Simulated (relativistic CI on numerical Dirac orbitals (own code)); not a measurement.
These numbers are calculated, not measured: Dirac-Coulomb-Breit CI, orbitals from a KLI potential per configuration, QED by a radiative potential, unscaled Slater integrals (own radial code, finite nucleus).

The strongest absorption lines from the ground level of an ion, among the configurations computed and to levels below about 186 eV (vacuum wavelength in Å, gf): 71.590 (3.8), 72.174 (12), 73.281 (8), 80.145 (0.56), 82.674 (0.4), 91.171 (0.9), 91.320 (0.79), 93.557 (0.87).

Task: Which ion is it?
A. Cm23+
B. Fm29+
C. Cm25+
D. Cf27+

Result: C. Cm25+ has 71 electrons and the ground level 5s2 5p6 5d3 4F_3/2; the strongest line goes to 5s2 5p6 5d2 5f 4G°_5/2. The pattern of lines fixes the number of electrons, and along that sequence the line energies rise steadily with the charge (about as its square where n changes within one kind of shell, about linearly where n is kept but much faster in heavy ions where fine structure, which grows about as Z⁴, sets the gap, and irregularly where shells cross), which fixes Z. Configurations outside the model, such as inner-shell arrays, can give stronger lines. At this charge energies of transitions that change n are usually good to better than 1 %, and those within a shell (Δn = 0) to a few per cent. Terms inside the open d or f shell come out 10 to 20 % too wide with unscaled integrals.

LS names give the leading component of a level, which can be under half, so a name can repeat, a term be missing and a line seem to break the LS rules.

The run behind this needed 5.6 s (wall time) on one thread of AMD EPYC 7R43 (Zen 3). The host was shared, so the time is rough.
